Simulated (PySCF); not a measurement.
An unknown is described by computed data only.

Elements present: C, H and N. Monoisotopic mass: 142.1470 u.

* Rotational structure: rotational constants A, B, C: 2.024, 0.655, 0.577 GHz [PBE0-D3(BJ)/def2-SVP]
* 13C NMR: chemical shifts (computed TMS as zero) by class: 135.8 (1 C), 79.0 (1 C), 60.4 (1 C), 53.3 (1 C), 25.0 (1 C), 21.1 (2 C), 13.7 (1 C) ppm [GIAO PBE/pcSseg-1]
* 1H NMR: chemical shifts (computed TMS as zero) by class: 6.18 (1 H), 3.79 (1 H), 3.61 (1 H), 3.22 (1 H), 2.83 (2 H), 2.19 (1 H), 1.35 (2 H), 1.06 (6 H), 1.01 (3 H) ppm [GIAO PBE/pcSseg-1]
* Dipole: 0.82 D [PBE/pcSseg-1]
* NMR, other nuclei: isotropic shieldings of nuclei other than C and H, by class: 111 (1 N), 151 (1 N) ppm [GIAO PBE/pcSseg-1]

Electronic properties: PySCF, gas phase, density fitting. Levels stand in brackets. NMR shifts are as computed; neighbouring signals can stand in another order in a measured spectrum. Geometry: PBE0-D3(BJ)/def2-SVP, one conformer, isolated molecule. NMR classes are plain means over equivalent atoms (diastereotopic ones count apart unless rotation or inversion swaps them), as if these changed places fast.

Question: Which formula fits the mass and the elements?

Answer: C8H18N2 (calculated 142.1470). No other formula that holds each of these elements comes within 0.0003 u with a fitting electron parity and a possible valence count.

Question: What is the compound? Reason from the data.

Answer: Numbering: `[CH2:1]=[CH:2][N:3]([NH:4][CH2:5][CH2:6][CH3:7])[CH:8]([CH3:9])[CH3:10]`. Its formula, C8H18N2, gives 1 degree of unsaturation: 0 rings and 1 π bond in the structure found. 8 carbons fall into 7 classes; from least to most shielded: vinylic carbon bearing nitrogen [C2] (135.8 ppm), terminal =CH2 carbon [C1] (79.0 ppm), sp3 carbon bound to nitrogen [C8] (60.4 ppm), sp3 carbon bound to nitrogen [C5] (53.3 ppm), chain CH2 carbon [C6] (25.0 ppm), methyl carbon [C9/C10] (21.1 ppm, 2 C, up to 2.7 ppm apart in this geometry), methyl carbon [C7] (13.7 ppm). Hydrogen classes from least to most shielded: 1 H on a vinylic carbon bearing nitrogen, C2 (6.18 ppm), 1 H on a terminal =CH2 carbon, C1 (3.79 ppm), 1 H on a terminal =CH2 carbon, C1 (3.61 ppm), 1 H on an sp3 carbon bound to nitrogen, C8 (3.22 ppm), 2 H on an sp3 carbon bound to nitrogen, C5 (2.83 ppm, a mean of values up to 0.8 ppm apart in this geometry), 1 H on a hydrazine nitrogen, N4 (2.19 ppm), 2 H on a chain CH2 carbon, C6 (1.35 ppm), 6 H on 2 methyl carbons, C9/C10 (1.06 ppm, a mean of values up to 1.1 ppm apart in this geometry), 3 H on a methyl carbon, C7 (1.01 ppm). The other shieldings belong to: 111 ppm, hydrazine nitrogen [N3]; 151 ppm, hydrazine nitrogen [N4]. The optimised geometry has point group C1 and is an asymmetric top. Structure: `C=CN(NCCC)C(C)C`. Computed isomers that give other values at the same levels: `CNN(CC(C)C)C1CC1` (rotational constant A: 1.828 GHz; this holds for the one conformer computed); `CC[C@@H](C)N1CCCN1C` (rotational constant A: 1.911 GHz; this holds for the one conformer computed); `C/C(=N\N(C)C)C(C)(C)C` (rotational constant A: 2.207 GHz; this holds for the one conformer computed). The assignments are read from this structure; whether some other isomer fits the data as well wasn't checked.

Wall-clock times with 28 atoms in the input: PBE/pcSseg-1 NMR shielding, 81 s; PBE0-D3(BJ)/def2-SVP geometry optimisation (4 runs), 4.5 to 12 min each. They ran on one thread of various Arm Neoverse processors. The times give a sense of scale, and aren't a controlled comparison. The hosts were shared with other jobs, which can slow a run.
